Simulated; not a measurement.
Task: The mean radii <r> (bohr) of the occupied orbitals of an atom or ion are listed with their occupations. Calculated with a radial shooting solver on a logarithmic mesh with Libxc functionals: scalar-relativistic Kohn-Sham, PBEsol, spin-polarised, spherical densities, finite nucleus; Fermi nuclear charge, rms radius of each element as measured or else 0.836 A^(1/3) + 0.57 fm.

| orbital | occ. | <r> |
|---|---|---|
| 1s up | 1 | 0.01280 |
| 1s down | 1 | 0.01280 |
| 2s up | 1 | 0.05309 |
| 2s down | 1 | 0.05308 |
| 2p up | 3 | 0.04982 |
| 2p down | 3 | 0.04980 |
| 3s up | 1 | 0.1288 |

Name the element and its charge. Open shells, if any, are filled with parallel spins first.

Result: Z = 96, curium, charge +85: Cm85+ in [Ne] 3s1. The 1s radius gives Z: for a bare nucleus <r> = (2 gamma + 1)/(2Z) with gamma = sqrt(1 - (Z/c)^2), 0.01264 bohr for Z = 96, and screening makes it slightly larger (0.01280 here). The occupations add up to 11, and the charge is Z minus that.

Time and hardware: the run behind this needed 0.1 s of wall time on one thread (processor not recorded).
